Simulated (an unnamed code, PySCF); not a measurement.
Series B-XY, Y = hydroxy, computed as singlets and as triplets. All species are isolated molecules in the gas phase. One relaxed conformer stands for each flexible species; it need not be the lowest. Strings in code marks are SMILES.

Quantity: adiabatic spin-state energy, in kcal/mol. HF references are unrestricted for open shells and restricted for singlets. Levels without diffuse functions put anions too high.

Level 1: frozen-core CCSD(T)/aug-cc-pVDZ // B3LYP-D3(BJ)/def2-TZVPD (unnamed code)
Level 2: PBE/6-31G* // B3LYP-D3(BJ)/def2-TZVPD (PySCF)
Level 3: SVWN5/6-31G* // B3LYP-D3(BJ)/def2-TZVPD (PySCF)
Level 4: HF/6-31G* // B3LYP-D3(BJ)/def2-TZVPD (PySCF)

| species | level 2 | level 3 | level 4 |
|---|---|---|---|
| `B[B-]O`: multiplicity 3 minus multiplicity 1 | 13.8 | 19.3 | -3.16 |

### Question
What does level 1 give?

### Answer

- `B[B-]O`: multiplicity 3 minus multiplicity 1: 15.7
